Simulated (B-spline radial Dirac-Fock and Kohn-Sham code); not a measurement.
Magnetic form factor of the 4f shell of Bk⁴⁵⁺

System: berkelium as Bk⁴⁵⁺, configuration [Kr] 4d10 4f6.

Input of the calculation (task.json; shells as n, l, electrons):

```json
{"items": [{
  "Z": 97,
  "q": 45,
  "cfg": [[1, 0, 2], [2, 0, 2], [2, 1, 6], [3, 0, 2], [3, 1, 6], [3, 2, 10], [4, 0, 2], [4, 1, 6], [4, 2, 10], [4, 3, 6]],
  "A": 247,
  "rrms": 5.8153,
  "do": ["scatter"],
  "s": [0.0, 0.05, 0.1, 0.15, 0.2, 0.25, 0.3, 0.35, 0.4, 0.45, 0.5, 0.6, 0.7, 0.8, 0.9, 1.0, 1.1, 1.2, 1.4, 1.6, 1.8, 2.0, 2.5, 3.0, 3.5, 4.0, 5.0, 6.0],
  "pz": [0, 0.1, 0.14, 0.2, 0.28, 0.39, 0.55, 0.78, 1.1, 1.5, 2.2, 3.1, 4.3, 6.1, 8.6, 12.0, 17.0, 24.0, 34.0, 47.0, 67.0],
  "hv_scatter": [2000, 10000, 17479.3, 20000, 50000, 200000, 500000, 1000000]
}]}
```

Launch: `python xray_run.py task.json out`

These are calculated numbers from a B-spline atomic structure program; the model is Dirac-Fock orbitals of the configuration average with a finite nucleus. ⟨j_K⟩ is the integral of the 4f radial density with the spherical Bessel function j_K(4πsr), s = sin θ/λ.

```csv
s (Å⁻¹),⟨j0⟩,⟨j2⟩,⟨j4⟩,⟨j6⟩
0,1.0000,0.0000,0.0000,0.0000
0.05,0.9983,0.0007,0.0000,0.0000
0.1,0.9932,0.0027,0.0000,0.0000
0.15,0.9847,0.0061,0.0000,0.0000
0.2,0.9730,0.0107,0.0000,0.0000
0.25,0.9582,0.0166,0.0001,0.0000
0.3,0.9403,0.0236,0.0002,0.0000
0.35,0.9196,0.0316,0.0004,0.0000
0.4,0.8962,0.0406,0.0007,0.0000
0.45,0.8704,0.0504,0.0011,0.0000
0.5,0.8424,0.0609,0.0016,0.0000
0.6,0.7807,0.0833,0.0031,0.0001
0.7,0.7133,0.1069,0.0055,0.0002
0.8,0.6422,0.1306,0.0088,0.0004
0.9,0.5695,0.1532,0.0132,0.0007
1,0.4970,0.1739,0.0186,0.0012
1.1,0.4265,0.1921,0.0250,0.0020
1.2,0.3594,0.2070,0.0324,0.0031
1.4,0.2394,0.2264,0.0491,0.0064
1.6,0.1422,0.2314,0.0669,0.0113
```

Radial moments of the shell: ⟨r²⟩ = 0.09270, ⟨r⁴⟩ = 0.01368, ⟨r⁶⟩ = 0.002954 in powers of bohr.
